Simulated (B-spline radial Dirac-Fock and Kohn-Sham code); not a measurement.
## Energy-loss ionisation edge O3 (5p3/2) of Pu

System: neutral plutonium, [Rn] 5f6 7s2. Model: the first Born approximation with generalised oscillator strengths from a Dirac-Hartree-Slater potential (longitudinal and transverse terms; continuum final states only, so no white lines or fine structure). Program: a radial finite-basis atomic code. The edge is taken at 213.0 eV (tabulated value).

Partial cross sections σ(β, Δ) in barn, integrated over a window Δ above the edge and up to the collection semi-angle β, for parallel illumination:

```
E₀ (kV)  β (mrad)  Δ = 25 eV  Δ = 50 eV  Δ = 100 eV  Δ = 200 eV  Δ = 300 eV
     60         5        910       1530        2320        3090        3430
     80         5        899       1530        2330        3140        3520
     80        10       1470       2510        3850        5270        5980
     80        20       2380       4080        6230        8410        9530
     80       100       4450       8080       13700       20600       23900
    100         5        881       1500        2300        3130        3530
    100        10       1400       2380        3660        5020        5720
    100        20       2240       3850        5900        7960        9010
    100        50       3630       6530       10800       15500       17500
    120        20          ?          ?           ?           ?           ?
    200         5        818       1400        2170        3000        3440
    200        20       1930       3370        5290        7170        8070
    200       100       2470       4470        7590       11400       13300
    300         5        805       1380        2140        2980        3430
```

Question: Give the row for 120 kV and 20 mrad.

Answer: 2140 b for 25 eV, 3690 b for 50 eV, 5680 b for 100 eV, 7660 b for 200 eV, 8660 b for 300 eV.

Values without a named source are computed, but for edge energies of neutral atoms, which are taken from tables.
